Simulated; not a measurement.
Molecule: BiF, net charge 0, triplet state. 
Coordinates optimised at B3LYP-D3(BJ)/def2-TZVP:
SMILES: [F][Bi]
```xyz
2

Bi     0.0000     0.0000    -0.1997
F      0.0000     0.0000     1.8414
```
Charge 0, spin multiplicity 3.

Basis-set convergence of Hartree-Fock and CCSD correlation energies (hartree) with the program. Conventions: valence correlation only, UHF/UKS for unpaired electrons, spin-orbit terms neglected. The frozen core is the preceding noble-gas configuration, with the filled d and f shells of earlier blocks. In def2 rows, elements after Kr have scalar-relativistic effective core potentials.

| basis | functions | E(HF) | E(corr, CCSD) |
|---|---|---|---|
| def2-SVPD | 55 | -312.94714 | -0.26529 |
| def2-TZVPPD | 96 | -313.07310 | -0.33480 |
| def2-QZVPPD | 154 | -313.07929 | -0.36125 |

Q: Extrapolate the correlation energy of the two largest sets (X = 3 and 4) as X^-3.

A: E(corr) = (64·(-0.36125) - 27·(-0.33480))/37 = -0.3806 Eh, an estimate of the basis-set limit. The largest set recovers 94.9 % of it.
